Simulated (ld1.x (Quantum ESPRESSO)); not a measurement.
# Cutoff test, zirconium (Zr), TM

zirconium (Zr), norm-conserving Troullier–Martins (Kleinman–Bylander form), made with ld1.x (Quantum ESPRESSO) 7.5 (PBEsol, scalar-relativistic). Core [Ar] 3d10, reference 4s2 4p6 4d2 5s2 5p0. Waves: 4s (bound): rc 1.10 bohr; 4p (bound): rc 2.25 bohr; 4d (bound): rc 1.75 bohr. Local part: the d channel. Core correction: a·sin(br)/r model core, default radius (core density twice the valence density).

Occupied shells without a wave of their own: 5s. They enter only through the test configuration that unscreens the potential, and ld1.x also counts them in the model core charge.

The pseudo-atom Hamiltonian at the reference potential is diagonalised in spherical Bessel functions j_l(qr) that vanish at 20 bohr, with q² up to the cutoff. All-electron valence levels (Ry): 4s -4.0024, 5s -0.3281, 4p -2.3835, 5p -0.1068, 4d -0.2654.

Q: How do the lowest levels (Ry) of each channel move with the cutoff, and are there ghosts?

A:

```csv
cutoff (Ry),s #1,s #2,s #3,p #1,p #2,p #3,d #1,f #1,Σ f·Δε (mRy)
8,-3.3319,-0.2545,0.0134,-2.0553,-0.0812,0.0515,-0.0821,0.1024,3817.3
15,-3.6019,-0.2781,0.0102,-2.3672,-0.1058,0.0453,-0.1967,0.1024,1129.5
30,-3.9550,-0.3187,0.0051,-2.3832,-0.1080,0.0447,-0.2622,0.1024,114.9
45,-3.9770,-0.3217,0.0047,-2.3834,-0.1080,0.0447,-0.2654,0.1024,57.3
60,-3.9863,-0.3228,0.0046,-2.3835,-0.1080,0.0447,-0.2654,0.1024,36.6
90,-4.0009,-0.3246,0.0044,-2.3835,-0.1080,0.0447,-0.2654,0.1024,3.5
140,-4.0019,-0.3248,0.0043,-2.3835,-0.1080,0.0447,-0.2654,0.1024,1.2
200,-4.0024,-0.3248,0.0043,-2.3835,-0.1080,0.0447,-0.2654,0.1024,0.1
400,-4.0024,-0.3248,0.0043,-2.3835,-0.1080,0.0447,-0.2654,0.1024,0.0
```

Result: no extra level below or beside the all-electron valence levels (s, p, d, f tested); 10 mRy is reached at 80 Ry and 1 mRy at 160 Ry.

ld1.x takes every shell without a wave as core, so the model core holds the 5s electrons as well and exchange and correlation see them twice. This cancels in the reference configuration, but the file is broken for other ones, and its errors say nothing about a proper core correction. Its largest configuration-test error is -857 meV.

The run behind this took 1.6 s of wall time on one thread (processor not recorded).
